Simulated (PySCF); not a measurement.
Finite-field polarisability of H⁻ (hydrogen, charge -1)

1s2, closed-shell 1S. Calculation: PySCF 2.14, in aug-cc-pVTZ-DK; scalar relativity by spin-free X2C-1e. Frozen: nothing. Energy changes in a uniform field (μhartree):

```json
{"axis": "x", "F (au)": "0.0028", "HF": "-102.760", "MP2": "-103.464", "CCSD": "-111.670", "CCSD(T)": "-111.670"}
{"axis": "x", "F (au)": "0.0056", "HF": "-410.935", "MP2": "-413.700", "CCSD": "-446.416", "CCSD(T)": "-446.416"}
```

Question: Derive α along x at CCSD(T) from the two fields.

Answer: With ΔE = −αF²/2 − γF⁴/24, α = −(16 ΔE(F) − ΔE(2F))/(6F²) = 28.49 bohr³.

Question: And the mean polarisability at each level?

Answer: HF 26.22, MP2 26.40, CCSD 28.49, CCSD(T) 28.49 bohr³.

The polarisability of an anion needs two sets of diffuse s and p functions; this basis lacks them, so these values show the method and not the converged property.
